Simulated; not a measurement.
Results of a calculation; reference values are marked as such.
Species: Mt. Configuration: [Rn] 5f14 6d8 7s1 (a chosen configuration; the ground configuration is not known).

Code: a radial shooting solver on a logarithmic mesh with Libxc functionals. Model: Dirac Kohn-Sham, LDA (Slater exchange, VWN5 correlation), spin-unpolarised, spherical densities, point nucleus; open shells fill j = l - 1/2 first.

Energy parts (Ry):
| part | energy |
|---|---|
| total | -88092.2637 |
| kinetic | 124351.2002 |
| electron-nucleus | -242845.9482 |
| Hartree | 31693.6131 |
| exchange-correlation | -1291.1287 |

Orbitals (lengths in bohr, moments of r in powers of bohr; r(90%) holds 90 % of the orbital's charge):
orbital  occ.  eigenvalue (Ry)       <r^4>  r(90%)  small-component weight
1s1/2       2        -13141.82   7.287e-08  0.0195                1.94e-01
2s1/2       2        -2634.854   8.931e-06  0.0681                4.76e-02
2p1/2       2        -2550.533   4.795e-06  0.0579                4.77e-02
2p3/2       4        -1864.999  0.00001330  0.0751                3.66e-02
3s1/2       2        -699.4784   0.0003217   0.166                1.66e-02
3p1/2       2        -661.9867   0.0002641   0.159                1.66e-02
3p3/2       4        -497.1967   0.0005510   0.190                1.33e-02
3d3/2       4        -443.5575   0.0003334   0.169                1.32e-02
3d5/2       6        -414.5642   0.0004029   0.177                1.25e-02
4s1/2       2        -196.0423    0.006101   0.344                6.42e-03
4p1/2       2        -178.5417    0.005971   0.343                6.31e-03
4p3/2       4        -132.1050     0.01129   0.402                5.03e-03
4d3/2       4        -106.2689     0.01081   0.399                4.81e-03
4d5/2       6        -98.59415     0.01263   0.415                4.54e-03
4f5/2       6        -64.59451     0.01061   0.399                4.19e-03
4f7/2       8        -62.36273     0.01141   0.406                4.08e-03
5s1/2       2        -49.03981     0.09067   0.673                2.39e-03
5p1/2       2        -41.48218      0.1011   0.692                2.27e-03
5p3/2       4        -28.43778      0.1923   0.813                1.76e-03
5d3/2       4        -17.84191      0.2643   0.882                1.52e-03
5d5/2       6        -15.97963      0.3135   0.921                1.41e-03
6s1/2       2         -8.14206       1.755    1.41                6.66e-04
6p1/2       2         -5.58962       2.498    1.54                5.67e-04
5f5/2       6         -3.69243      0.8421    1.17                9.68e-04
5f7/2       8         -3.33106      0.9432    1.20                9.26e-04
6p3/2       4         -3.11917       5.982    1.92                3.75e-04
7s1/2       1         -0.58331       114.3    4.03                8.32e-05
6d3/2       4         -0.47716       37.99    3.01                1.79e-04
6d5/2       4         -0.32269       62.40    3.39                1.46e-04
7p1/2       0         -0.17884       467.7    5.70                4.17e-05
7p3/2       0         -0.05715        2301    8.38                1.85e-05

The highest occupied level is 6d5/2 at -4.390 eV. The density falls to 0.001 e/bohr^3 at r = 4.53 bohr. Summed over all electrons, <r^2> = 81.05 bohr^2, which gives a Langevin (diamagnetic) susceptibility term of -64.2 x 10^-6 cm^3/mol.

The run behind this took 0.25 s of wall time on one thread (processor not recorded).
